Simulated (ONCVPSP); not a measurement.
aluminium (Al): ONCV pseudisation with BLYP, scalar-relativistic reference atom.

The input file (ONCVPSP 4.0.1):

```
# ATOM AND REFERENCE CONFIGURATION
# atsym  z   nc   nv     iexc    psfile
  Al 13.00    3    2  -106131      upf
#
#   n    l    f
    1    0    2.00
    2    0    2.00
    2    1    6.00
    3    0    1.75
    3    1    1.25
#
# PSEUDOPOTENTIAL AND OPTIMIZATION
# lmax
    2
#
#   l,   rc,      ep,       ncon, nbas, qcut
    0    2.25    0.00    5    9    3.50
    1    2.15    0.00    5    9    3.40
    2    2.40    0.37    3    7    4.00
#
# LOCAL POTENTIAL
# lloc, lpopt,  rc(5),   dvloc0
    4    2    2.05    1.00
#
# VANDERBILT-KLEINMAN-BYLANDER PROJECTORs
# l, nproj, debl
    0    3    2.70
    1    2    3.80
    2    2    1.90
#
# MODEL CORE CHARGE
# icmod, fcfact, rcfact
    3    3.50    1.25
#
# LOG DERIVATIVE ANALYSIS
# epsh1, epsh2, depsh
   -2.00    5.00    0.02
#
# OUTPUT GRID
# rlmax, drl
    6.00    0.01
#
# TEST CONFIGURATIONS
# ncnf
    4
# nvcnf
#   n    l    f
    2
    3    0    2.00
    3    1    1.00
#
    2
    3    0    2.00
    3    1    0.00
#
    2
    3    0    1.00
    3    1    0.00
#
    2
    3    0    0.00
    3    1    3.00
#
```

Command:

```bash
oncvpsp.x < Al.dat > Al.out
```

Resulting log (shortened: citation, most of the input echo, consistency checks and plot data are left out):

```
ONCVPSP  (Optimized Norm-Conservinng Vanderbilt PSeudopotential)
scalar-relativistic version 4.0.1

#   n    l    f        energy (Ha)
    1    0    2.00    -5.5593813E+01
    2    0    2.00    -3.9837747E+00
    2    1    6.00    -2.5752256E+00
    3    0    1.75    -2.8870172E-01
    3    1    1.25    -1.0016388E-01

Reference configufation results
  iterations    29
  all-electron total energy (Ha)   -2.42788737D+02

Begin loop to  construct optimized pseudo wave functions
and semi-local pseudopoentials for all angular momenta

   Wellstate for l =  0  n =  5
     eigenvalue =   2.4113
     asymptotic potential =   2.9113
     half-point radius =  3.6921

   Wellstate for l =  0  n =  7
     eigenvalue =   5.1113
     asymptotic potential =   5.6113
     half-point radius =  4.2250

Calculating optimized projector #   1

 for l=   0

    Fraction of norm inside rc  0.449893
    Optimizing pswf for qcut=   3.50 a_B^-1,  ecut=   6.12 Ha
    Residual kinetic energy error=  4.30D-04 Ha

    Energy error per electron        Cutoff
         Ha          eV             Ha
         0.01000     0.27211        3.33
         0.00100     0.02721        5.39
         0.00010     0.00272       15.83
         0.00001     0.00027       40.45

Calculating optimized projector #   2

 for l=   0

    Fraction of norm inside rc  0.177811
    Optimizing pswf for qcut=   3.50 a_B^-1,  ecut=   6.12 Ha
    Residual kinetic energy error=  2.39D-02 Ha

    Energy error per electron        Cutoff
         Ha          eV             Ha
         0.01000     0.27211        6.95
         0.00100     0.02721       16.20
         0.00010     0.00272       47.64
         0.00001     0.00027       56.65

Calculating optimized projector #   3

 for l=   0

    Fraction of norm inside rc  0.119325
    Optimizing pswf for qcut=   3.50 a_B^-1,  ecut=   6.12 Ha
    Residual kinetic energy error=  2.73D-01 Ha

    Energy error per electron        Cutoff
         Ha          eV             Ha
         0.01000     0.27211       12.66
         0.00100     0.02721       28.28
         0.00010     0.00272       54.47
         0.00001     0.00027       66.83

   Wellstate for l =  1  n =  6
     eigenvalue =   3.6998
     asymptotic potential =   4.1998
     half-point radius =  4.0915

Calculating optimized projector #   1

 for l=   1

    Fraction of norm inside rc  0.199745
    Optimizing pswf for qcut=   3.40 a_B^-1,  ecut=   5.77 Ha
    Residual kinetic energy error=  4.04D-05 Ha

    Energy error per electron        Cutoff
         Ha          eV             Ha
         0.01000     0.27211        1.32
         0.00100     0.02721        2.19
         0.00010     0.00272        4.29
         0.00001     0.00027       10.71

Calculating optimized projector #   2

 for l=   1

    Fraction of norm inside rc  0.140772
    Optimizing pswf for qcut=   3.40 a_B^-1,  ecut=   5.77 Ha
    Residual kinetic energy error=  1.85D-02 Ha

    Energy error per electron        Cutoff
         Ha          eV             Ha
         0.01000     0.27211        7.49
         0.00100     0.02721       12.61
         0.00010     0.00272       30.97
         0.00001     0.00027       52.32

   Wellstate for l =  2  n =  4
     eigenvalue =   0.3700
     asymptotic potential =   0.8700
     half-point radius =  8.8261

   Wellstate for l =  2  n =  5
     eigenvalue =   2.2700
     asymptotic potential =   2.7700
     half-point radius =  4.1686

Calculating optimized projector #   1

 for l=   2

    Fraction of norm inside rc  0.170361
    Optimizing pswf for qcut=   4.01 a_B^-1,  ecut=   8.03 Ha
    Residual kinetic energy error=  1.06D-04 Ha

    Energy error per electron        Cutoff
         Ha          eV             Ha
         0.01000     0.27211        3.62
         0.00100     0.02721        6.02
         0.00010     0.00272        8.18
         0.00001     0.00027       31.06

Calculating optimized projector #   2

 for l=   2

    Fraction of norm inside rc  0.233245
    Optimizing pswf for qcut=   4.01 a_B^-1,  ecut=   8.03 Ha
    Residual kinetic energy error=  2.06D-02 Ha

    Energy error per electron        Cutoff
         Ha          eV             Ha
         0.01000     0.27211        9.23
         0.00100     0.02721       34.28
         0.00010     0.00272       49.98
         0.00001     0.00027       89.19

Construct Vanderbilt / Kleinmman-Bylander projectors

B matrix Hermiticity error, ll=   0
   1   2   -8.9946E-05
   1   3   -5.4000E-05
   2   3   -1.2555E-04

  Orthonormal projector coefficients  4.9497E+00  1.4076E+00 -2.4936E-01

B matrix Hermiticity error, ll=   1
   1   2    5.5587E-05

  Orthonormal projector coefficients  5.9146E-01 -2.2486E-01

B matrix Hermiticity error, ll=   2
   1   2    2.0102E-05

  Orthonormal projector coefficients -2.4533E+00 -7.2444E-01

Model core correction analysis
  based on d2Exc/dn_idn_j

d2excae - all-electron derivatives

   -3.383885D-02   -2.564430D-02
   -2.564365D-02   -2.552665D-02

d2excps - pseudofunction derivatives with no core correction

   -4.034118D-02   -2.837153D-02
   -2.837597D-02   -2.675383D-02

rms 2nd derivative error    3.830459E-03

rmatch, rhocmatch    1.4115    0.3338

Teter function model core charge with specified parameters

d2excps - pseudofunction derivatives with core correction

   -3.865216D-02   -2.791138D-02
   -2.791385D-02   -2.660725D-02

rms 2nd derivative error    2.942324E-03

Pseudoatom total energy   -1.901635

Diagnostic tests using Vanderbilt-Kleinman-Bylander pseudopotentials
  1 or more projectors used as specified by nproj input data

   l    rcore       rmatch      e in        delta e   norm test  slope test

   0   2.2507190   2.3190557  -0.2887017  -0.0000009   1.0000218   1.0000323
   0   2.2507190   2.3190557   2.4112983   0.0000321   1.0001240   1.0001240
   0   2.2507190   2.3190557   5.1112983   0.0000164   1.0002866   1.0002866

   1   2.1584173   2.2239515  -0.1001639   0.0000004   1.0000081   1.0000034
   1   2.1584173   2.2239515   3.6998361   0.0000636   1.0000725   1.0000725

   2   2.4038040   2.4767887   0.3700000  -0.0000696   0.9999583   0.9999583
   2   2.4038040   2.4767887   2.2700000  -0.0002433   1.0001946   1.0001946

 Testing for bound ghosts
   n   l    E NL Schr. Eq   E Basis Diag.   E Cutoff

   1   0       -0.288703       -0.286578     88.05

   2   1       -0.100164       -0.082277     84.34

 Testing for highly-localized positive-energy ghosts
       l    <radius>/rc     E Basis Diag.   E Cutoff

       0        0.970526        9.341853     88.05  WARNING - GHOST(+)

Test configuration 0

   n   l     f        eae           eps        diff
   1   0  2.0000  -55.59381298
   2   0  2.0000   -3.98377473
   2   1  6.0000   -2.57522556
   3   0  1.7500   -0.28870172   -0.28870262   -9.04D-07
   3   1  1.2500   -0.10016388   -0.10016351    3.63D-07

    Total energies and differences
      AE_ref= -2.42788737D+02  AE_tst= -2.42788737D+02  dif=  0.00D+00
      PS_ref= -1.90163457D+00  PS_tst= -1.90163457D+00  dif= -4.44D-16
      PSP excitation error=  4.44D-16

Test configuration 1

   n   l     f        eae           eps        diff
   1   0  2.0000  -55.57622378
   2   0  2.0000   -3.96666930
   2   1  6.0000   -2.55822080
   3   0  2.0000   -0.28042332   -0.28052821   -1.05D-04
   3   1  1.0000   -0.09420290   -0.09422194   -1.90D-05

    Total energies and differences
      AE_ref= -2.42788737D+02  AE_tst= -2.42835584D+02  dif= -4.68D-02
      PS_ref= -1.90163457D+00  PS_tst= -1.94849318D+00  dif= -4.69D-02
      PSP excitation error=  1.21D-05

Test configuration 2

   n   l     f        eae           eps        diff
   1   0  2.0000  -55.88869007
   2   0  2.0000   -4.27336485
   2   1  6.0000   -2.86530731
   3   0  2.0000   -0.54095906   -0.54045525    5.04D-04

    Total energies and differences
      AE_ref= -2.42788737D+02  AE_tst= -2.42628799D+02  dif=  1.60D-01
      PS_ref= -1.90163457D+00  PS_tst= -1.74178751D+00  dif=  1.60D-01
      PSP excitation error=  9.11D-05

Test configuration 3

   n   l     f        eae           eps        diff
   1   0  2.0000  -56.35509083
   2   0  2.0000   -4.72514014
   2   1  6.0000   -3.31715001
   3   0  1.0000   -0.87623424   -0.87004485    6.19D-03

    Total energies and differences
      AE_ref= -2.42788737D+02  AE_tst= -2.41922654D+02  dif=  8.66D-01
      PS_ref= -1.90163457D+00  PS_tst= -1.03826803D+00  dif=  8.63D-01
      PSP excitation error=  2.72D-03

Test configuration 4

   n   l     f        eae           eps        diff
   1   0  2.0000  -55.70420756
   2   0  2.0000   -4.09156068
   2   1  6.0000   -2.68216162
   3   1  3.0000   -0.13625496   -0.13600707    2.48D-04

    Total energies and differences
      AE_ref= -2.42788737D+02  AE_tst= -2.42446591D+02  dif=  3.42D-01
      PS_ref= -1.90163457D+00  PS_tst= -1.56015792D+00  dif=  3.41D-01
      PSP excitation error=  6.70D-04
```

The run took about 2.8 s on one core of a shared server CPU.
